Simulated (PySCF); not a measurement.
## Electronic absorption of 4-methylbenzylamine

Compound: 4-methylbenzylamine, C₈H₁₁N.
SMILES: `NCc1ccc(cc1)C`

The calculation used TDDFT CAM-B3LYP/def2-SVPD, vertical, gas phase, core orbitals frozen in the response in PySCF. One conformer (not necessarily the lowest) at the PBE0-D3(BJ)/def2-SVP geometry, without solvent, vibrations or thermal averaging. Torsions of this conformer, `[CH3:1][c:2]1[cH:3][cH:4][c:5]([CH2:6][NH2:7])[cH:8][cH:9]1`: C4–C5–C6–N7 -88°, H–N7–C6–C5 -57°, H–N7–C6–C5 58°.

List the vertical singlet excitations with oscillator strengths and describe the spectrum.

```
state  E (eV)  E (kJ/mol)  λ (nm)       f  |μ| (D)  symmetry  main configurations (H = HOMO, L = LUMO)
   S1    5.26         508   235.7  0.0053     0.51        A″                  H→L (62%), H-1→L+1 (31%)
   S2    5.87         567   211.1   0.119     2.31        A′                  H→L+1 (75%), H-1→L (22%)
   S3    6.35         613   195.2   0.096     2.00        A′   H-2→L+1 (35%), H→L+2 (17%), H-1→L (13%)
   S4    6.55         632   189.3   0.062     1.58        A″     H-2→L (49%), H→L (28%), H-1→L+1 (19%)
   S5    6.62         638   187.4   0.021     0.91        A′    H→L+2 (42%), H-2→L+1 (28%), H-1→L (8%)
   S6    6.88         663   180.3   0.246     3.07        A′   H-1→L (25%), H-2→L+2 (18%), H→L+2 (17%)
   S7    6.92         667   179.3   0.325     3.52        A″      H-1→L+1 (46%), H-2→L (41%), H→L (8%)
   S8    6.95         671   178.4   0.471     4.23        A′   H-1→L (29%), H-2→L+1 (26%), H→L+2 (12%)
   S9    7.17         692   172.8  0.0025     0.30        A″                             H-1→L+2 (86%)
  S10    7.30         704   169.9  0.0011     0.20         –                               H→L+4 (87%)
```

Triplets, Tamm–Dancoff:

| state | E (eV) | λ (nm) | main configurations (H = HOMO, L = LUMO) |
| --- | --- | --- | --- |
| T1 | 3.98 | 311.8 | H→L+1 (52%), H-1→L (33%), H-2→L+1 (8%) |
| T2 | 4.55 | 272.6 | H→L (79%), H-2→L (11%) |
| T3 | 4.70 | 264.1 | H-1→L (63%), H→L+1 (30%) |
| T4 | 5.20 | 238.5 | H-1→L+1 (88%) |

The lowest singlet lies at 5.26 eV (236 nm, ultraviolet) and is weak; its leading configuration is HOMO→LUMO (62%). The strongest level in the table is S8 at 6.95 eV (178 nm, f = 0.471). Löwdin shares by element: HOMO carbon 42% or more, nitrogen 22% (atoms not listed hold the other 36%); LUMO carbon 69% or more (atoms not listed hold the other 31%). Orbital energies (eV): HOMO-3 -10.88, HOMO-2 -8.70, HOMO-1 -8.53, HOMO -7.90, LUMO 0.73, LUMO+1 0.80, LUMO+2 1.38. Of the 10 states listed, 7 reach f = 0.01 and none stays under 0.0005. Weighted by f, the mean energy of these states is 6.76 eV. No computed singlet lies in the visible range (380 to 750 nm); the lowest, at 236 nm, stands 2.00 eV above its violet end (3.26 eV). The vertical ionisation energy (ΔSCF) is 8.53 eV, 1.24 eV above S10. Symmetry labels in Cs follow from the direction of the transition dipole and are given only for states with f of 0.002 or more. The window holds the lowest 10 singlets.

Run time: the TDDFT CAM-B3LYP/def2-SVPD run behind this (20 atoms in its input) took 7.4 min on one thread (processor not recorded).
